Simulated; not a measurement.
BeMe(CCH) (C₃H₄Be). The state is a singlet with charge 0. Geometry PBE0-D4/def2-TZVP.

```xyz
8

Be    0.025    0.038    0.043
C     0.679    1.069    1.186
H     1.605    1.536    0.834
H     0.920    0.546    2.118
H    -0.008    1.882    1.445
C    -0.619   -0.974   -1.080
C    -1.093   -1.720   -1.908
H    -1.510   -2.377   -2.638
```

B3LYP takes the VWN-RPA correlation.

Problem. Estimate the orbital energies around the gap (eV) with PBE-D4/def2-SVP, r2SCAN-D4/def2-TZVP, B97M-V/def2-TZVP, B3LYP-D4/6-31G, PBE0-D4/def2-TZVP.

Solution. 
| orbital | PBE-D4/def2-SVP | r2SCAN-D4/def2-TZVP | B97M-V/def2-TZVP | B3LYP-D4/6-31G | PBE0-D4/def2-TZVP |
| --- | --- | --- | --- | --- | --- |
| HOMO−9 | -104.21 | -106.65 | -108.99 | -109.04 | -110.01 |
| HOMO−8 | -17.92 | -19.24 | -19.67 | -20.15 | -20.76 |
| HOMO−7 | -16.24 | -17.41 | -17.67 | -18.22 | -18.84 |
| HOMO−6 | -13.16 | -13.91 | -14.03 | -14.64 | -15.16 |
| HOMO−5 | -9.71 | -10.18 | -10.28 | -10.90 | -11.42 |
| HOMO−4 | -9.25 | -9.72 | -9.77 | -10.44 | -10.86 |
| HOMO−3 | -9.25 | -9.72 | -9.77 | -10.44 | -10.86 |
| HOMO−2 | -7.17 | -7.53 | -7.57 | -8.14 | -8.66 |
| HOMO−1 | -6.96 | -7.25 | -7.19 | -7.68 | -8.21 |
| HOMO | -6.96 | -7.25 | -7.19 | -7.68 | -8.21 |
| LUMO | -1.53 | -1.26 | -1.27 | -0.52 | -0.69 |
| LUMO+1 | -1.53 | -1.26 | -1.27 | -0.52 | -0.69 |
| LUMO+2 | 0.22 | 0.34 | -0.23 | 1.84 | 0.23 |
| LUMO+3 | 1.82 | 2.10 | 1.56 | 3.24 | 2.05 |
| LUMO+4 | 1.82 | 2.10 | 1.89 | 3.25 | 2.46 |
| LUMO+5 | 1.98 | 2.36 | 1.90 | 3.43 | 2.46 |

Wall-clock times with 8 atoms in the input: B3LYP-D4/6-31G single point, 0.35 s; PBE-D4/def2-SVP single point, 0.4 s; PBE0-D4/def2-TZVP single point, 0.85 s; r2SCAN-D4/def2-TZVP single point, 1.8 s; B97M-V/def2-TZVP single point, 2.9 s. They ran on 4 threads of Arm Neoverse V1. The times give a sense of scale, and aren't a controlled comparison. The hosts were shared with other jobs. The program was a development build.
